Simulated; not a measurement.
The numbers below are computed, except where a source is named.
How relativity changes the ionisation of neutral protactinium ([Rn] 5f2 6d1 7s2) to Pa+ ([Rn] 5f2 7s2). Spin-unpolarised spherical Kohn-Sham, PBE, point nucleus unless stated (finite: rms radius 5.6995 fm), a radial shooting solver on a logarithmic mesh with Libxc functionals. A level marked "c x" has the speed of light scaled by that factor and shares open shells by 2j + 1; other Dirac levels either fill j = l - 1/2 first or share by 2j + 1.

level                               E(Pa) (hartree)  E(Pa+) (hartree)  IE (eV)   HOMO  <r> HOMO (bohr)
non-rel.                                -25011.1582       -25010.9015    6.986     7s            4.744
scalar-rel.                             -27205.9132       -27205.7155    5.382     5f            1.615
scalar-rel., finite nucleus             -27190.5879       -27190.3899    5.389     5f            1.614
Dirac, 2j+1 shares                      -27302.0064       -27301.8085    5.383  5f7/2            1.659
Dirac, low j first                      -27302.0455       -27301.8387    5.629  5f5/2            1.605
Dirac, 2j+1 shares, finite nucleus      -27286.3917       -27286.1936    5.390  5f7/2            1.658
Dirac, c x 3                            -25214.3433       -25214.0931    6.808  7s1/2            4.689
Dirac, c x 100                          -25011.3369       -25011.0802    6.985  7s1/2            4.744

NIST Atomic Spectra Database: 5.9 eV (semi-empirical). The relativistic part of the total energy of Pa is -2275 hartree (Dirac, 2j+1 shares, finite nucleus), 9.1 % of the non-relativistic value. Spin polarisation and multiplet splitting of open shells are left out at every level.

Beside tabulated values, note that relativity, absent from the non-relativistic runs, is large for the heavy elements, and spin-unpolarised runs miss the spin-polarisation part of the exchange energy of open shells, and scalar-relativistic runs lack spin-orbit coupling.

Cost: 16 timed runs behind this took 0.14 to 0.28 s of wall time each (median 0.23 s), on one thread (processor not recorded).
